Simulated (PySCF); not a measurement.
# Structure from NMR data

An unknown has the formula C₆H₄ClNO₂. Its calculated NMR data are:

$^{1}$H NMR (400 MHz, computed): δ 8.67 (d, 2H), 7.68 (d, 2H).

$^{13}$C{$^{1}$H} NMR (computed): δ 155.6 (C), 152.7 (C), 135.9 (CH), 132.7 (CH).

Single conformer, in vacuum, non-relativistic, fast rotation and ring inversion assumed for equivalent nuclei. GIAO B97-2/pcSseg-2 shieldings; PBE0-D3(BJ)/def2-TZVP structure; PySCF 2.14.0 with density-fitted response routines.

Referencing at the same level of theory: $^{1}$H (31.64 ppm), $^{13}$C (185.38 ppm) against TMS.

Question: Propose a structure and justify it.

Answer: 
1. Rings plus π bonds: 5 (1 ring in the answer).
2. 4 carbon signals for 6 carbons: some carbons are equivalent by symmetry or fast rotation.
3. Carbon types of the structure: 2 × C, 4 × CH, which accounts for all hydrogens.
4. δC 155.6: aromatic carbon bearing chlorine.
5. δC 152.7: aromatic carbon bearing nitrogen; the electronegative substituent deshields the carbon that carries it.
6. δC 135.9, 132.7: aromatic CH; the aromatic region.
7. δH 8.67, 7.68: hydrogen on an aromatic CH; the ring current deshields protons in the ring plane.

Structure: SMILES O=[N+]([O-])c1ccc(Cl)cc1.

This is the structure that produced the data.

Carbons that carry Cl, above all several Cl atoms, come out too deshielded, partly because spin–orbit coupling is missing. Shifts are as computed. Against solution values, carbons near 30 ppm lie about +3 ppm off and those near 130 ppm about +7 ppm; carbons on Cl a further +5 ppm. Of 1309 compounds with measured shifts, 239 miss one by over three times the rms of a fit or turn the order of signals round; such compounds aren't used in these exercises. No couplings were computed; multiplicities are counted from neighbouring protons, with m where these are inequivalent, close in shift, in a saturated or five-membered ring or joined by F or P, and br s for small geminal =CH2 splittings.

Timing: the B97-2/pcSseg-2 NMR shielding run behind this (14 atoms in its input) took 2.6 min of wall time on 2 threads of AMD EPYC, with a peak memory of 3 GiB. The host was shared with other jobs, which can slow a run.
